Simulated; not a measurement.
Problem. Excited configurations of Fm II: one electron is placed in a higher orbital outside [Rn] 5f12. The ground configuration is [Rn] 5f12 7s1. Method: scalar-relativistic Kohn-Sham, PBE, spin-unpolarised, spherical densities, point nucleus; computed with a radial shooting solver on a logarithmic mesh with Libxc functionals. Excitation = E - E(ground); binding = E(ion) - E, where the ion is the core of charge +2; n* = 2/sqrt(2 binding) in atomic units, and the quantum defect is n - n*.

outer orbital  excitation (eV)  binding (eV)     n*  quantum defect  eigenvalue (eV)  <r> (bohr)
6d                       3.398         9.233  2.428           3.572           -5.739       3.166
7p                       4.511         8.120  2.589           4.411           -6.073       4.837
7d                       8.048         4.583  3.446           3.554           -3.449       7.804
7f                      10.276         2.355  4.807           2.193           -1.788       14.92

Estimate the row for 6f.

Solution. excitation (eV) 9.135; binding (eV) 3.496; n* 3.946; quantum defect 2.054; eigenvalue (eV) -2.486; <r> (bohr) 8.738. The Delta-SCF ionisation energy is 12.631 eV (NIST Atomic Spectra Database: 12.4 eV, semi-empirical). Self-interaction in the functional shifts the binding energies and quantum defects, so they are the method's values and not measured ones. Spin polarisation and multiplet splitting are left out, so open shells lie too high by an amount that depends on their filling. Spin-orbit splitting is averaged out at the scalar-relativistic level.

Beside tabulated values, note that spin-unpolarised runs miss the spin-polarisation part of the exchange energy of open shells, and scalar-relativistic runs lack spin-orbit coupling.

Run times: 7 timed runs behind this took 0.18 to 0.2 s of wall time each (median 0.18 s), on one thread (processor not recorded).
